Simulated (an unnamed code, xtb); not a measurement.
One start relaxed at several levels (xtb for GFN2-xTB, else the unnamed code in def2-TZVP; the unnamed code runs restricted): C2H9NSi (intended: SMILES CCN[SiH3]), torsions set: C1-C2-N3-Si4 = 180 deg, H5-C1-C2-N3 = 120 deg, C2-N3-Si4-H11 = 180 deg.

```xyz
13

C     -0.3962    -1.4542     1.2935
C     -0.1554    -0.6777     0.0043
N     -0.0085     0.7490     0.2988
Si     0.2751     1.6554    -1.2281
H     -1.3732    -1.9806     1.2449
H      0.4094    -2.2055     1.4336
H     -0.3958    -0.7636     2.1635
H      0.7620    -1.0728    -0.4889
H     -1.0278    -0.8435    -0.6670
H      0.8527     0.8757     0.8790
H      0.4216     3.0867    -0.9255
H     -0.8669     1.4647    -2.1350
H      1.5031     1.1666    -1.8733
```
Charge 0, spin multiplicity 1.

Bonds are judged by distance (1.2 times the sum of covalent radii, 1.32 for bridging hydrogen, 1.5 where pieces are held stiffly; atoms across a flat four-ring of two O, N, S or halogen bridges, and doubly bridged s-block atoms, are not joined).

```csv
level,first stationary point,lowering from it (kcal/mol),final structure,point group,C–C bonds (Å),C–N bonds (Å),N–Si bonds (Å),lowest mode (cm⁻¹),"rough cost (core-s, shared machine)"
GFN2-xTB,minimum,0.0,same bonds,C1,1.525,1.443,1.715,63,-
PBE,minimum,0.0,same bonds,C1,1.526,1.462,1.732,64,300
PBE0,minimum,0.0,same bonds,C1,1.517,1.450,1.716,61,400
```

GFN2-xTB: Another start of this set ends 0.71 kcal/mol lower at this level (same bonds; that end against this one: another conformation, C–C–N–Si torsions 83° against 150°; C1).
